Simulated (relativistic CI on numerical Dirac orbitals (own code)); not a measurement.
## Level scheme of No⁴⁹⁺

Method of calculation: Dirac-Coulomb-Breit CI, separate exchange-only KLI orbitals for each configuration, a model potential for QED, unscaled Slater integrals (own radial code, finite nucleus).

CI space (outside the closed core [Ar] 3d10): 4s2 4p6 4d10 4f7, 4s2 4p6 4d9 4f8, 4s2 4p6 4d10 4f6 5s, 4s2 4p5 4d10 4f8, 4s2 4p6 4d10 4f6 5p, 4s2 4p6 4d10 4f5 5s2, 4s 4p6 4d10 4f8, 4s2 4p6 4d10 4f6 6s, 4p6 4d10 4f9, 4p6 4d10 4f7 5s2. Levels of other configurations are missing.

The lowest level is 4s2 4p6 4d10 4f7 4D°_7/2, with 21 % of that term; Hund's rules for 4s2 4p6 4d10 4f7 give 8S° with J = 7/2, of which the calculation keeps J, while another term leads.

```csv
No.,Configuration,Term,J,E (cm⁻¹),%,Next component (%),Landé g
1,4s2 4p6 4d10 4f7,4D°,7/2,0,21,16 6P°,1.307
2,4s2 4p6 4d10 4f7,8S°,7/2,133973,23,22 6P°,1.298
3,4s2 4p6 4d10 4f7,4D°,5/2,191617,20,20 4F°,1.226
4,4s2 4p6 4d10 4f7,4H°,9/2,191985,23,18 4G°,1.131
5,4s2 4p6 4d10 4f7,4K°,17/2,205835,30,25 2L°,1.087
6,4s2 4p6 4d10 4f7,4D°,7/2,225123,14,13 2F°,1.168
7,4s2 4p6 4d10 4f7,2H°,11/2,226208,18,17 4G°,1.083
8,4s2 4p6 4d10 4f7,2I°,13/2,232782,22,20 4H°,1.072
9,4s2 4p6 4d10 4f7,6P°,3/2,238797,20,19 4S°,1.704
10,4s2 4p6 4d10 4f7,2G°,9/2,246824,17,16 4G°,1.119
11,4s2 4p6 4d10 4f7,4K°,15/2,255732,20,20 4I°,1.105
12,4s2 4p6 4d10 4f7,4H°,11/2,277377,20,17 6G°,1.143
13,4s2 4p6 4d10 4f7,4D°,5/2,280057,20,15 4F°,1.093
14,4s2 4p6 4d10 4f7,4H°,13/2,294328,20,18 4I°,1.117
15,4s2 4p6 4d10 4f7,4F°,7/2,299676,21,15 4G°,1.115
16,4s2 4p6 4d10 4f7,4D°,3/2,311111,31,22 4F°,0.870
17,4s2 4p6 4d10 4f7,8S°,7/2,314095,21,19 2F°,1.204
18,4s2 4p6 4d10 4f7,4D°,1/2,331244,59,19 2P°,0.261
19,4s2 4p6 4d10 4f7,4G°,9/2,335398,22,20 2G°,1.039
20,4s2 4p6 4d10 4f7,6D°,9/2,353491,26,22 6I°,1.175
21,4s2 4p6 4d10 4f7,6I°,17/2,363832,34,24 4N°,1.068
22,4s2 4p6 4d10 4f7,6P°,5/2,370458,35,16 4G°,1.261
23,4s2 4p6 4d10 4f7,6I°,11/2,373286,37,18 4G°,1.110
24,4s2 4p6 4d10 4f7,6D°,7/2,381493,27,19 6I°,1.093
25,4s2 4p6 4d10 4f7,2F°,5/2,384987,34,21 4G°,0.866
26,4s2 4p6 4d10 4f7,6I°,15/2,385459,34,19 4K°,1.108
27,4s2 4p6 4d10 4f7,6I°,13/2,385527,40,14 4H°,1.098
28,4s2 4p6 4d10 4f7,6D°,3/2,396410,17,16 4S°,1.277
29,4s2 4p6 4d10 4f7,2O°,23/2,398498,43,35 4N°,1.047
30,4s2 4p6 4d10 4f7,4N°,19/2,398815,32,30 2M°,1.045
31,4s2 4p6 4d10 4f7,6D°,1/2,404623,52,17 4P°,2.119
32,4s2 4p6 4d10 4f7,4H°,13/2,410313,29,24 4L°,1.077
33,4s2 4p6 4d10 4f7,4G°,9/2,413733,23,19 4H°,1.093
34,4s2 4p6 4d10 4f7,4K°,11/2,415377,24,20 2I°,1.074
35,4s2 4p6 4d10 4f7,6G°,7/2,415915,30,13 4D°,1.112
36,4s2 4p6 4d10 4f7,4N°,21/2,421156,31,26 2N°,1.046
37,4s2 4p6 4d10 4f7,6P°,3/2,422937,29,19 2D°,1.517
38,4s2 4p6 4d10 4f7,4L°,15/2,427100,31,15 4M°,1.030
39,4s2 4p6 4d10 4f7,4H°,11/2,429338,35,23 4I°,1.072
40,4s2 4p6 4d10 4f7,2F°,5/2,431681,21,17 4G°,1.032
41,4s2 4p6 4d10 4f7,6G°,9/2,438073,20,17 2G°,1.078
42,4s2 4p6 4d10 4f7,6G°,11/2,443383,23,21 2I°,1.068
43,4s2 4p6 4d10 4f7,4G°,7/2,444651,35,17 4H°,0.982
44,4s2 4p6 4d10 4f7,6F°,5/2,445481,23,18 4D°,1.050
45,4s2 4p6 4d10 4f7,4K°,15/2,445604,28,22 2K°,1.061
```

Energies count from the lowest computed level; ° marks odd parity.

The mean weight of the leading LS term, summed over parents, in these 45 levels is 27 %, and that of the leading jj configuration (from the same eigenvectors) 87 %, so jj coupling describes them better and the LS labels are nominal.

At this charge energies of transitions that change n are usually good to better than 1 %, and those within a shell (Δn = 0) to a few per cent.

LS names give the leading component of a level, which can be under half, so a name can repeat, a term be missing and a line seem to break the LS rules.

Run time: the calculation behind this took 21 s on one thread (processor not recorded).
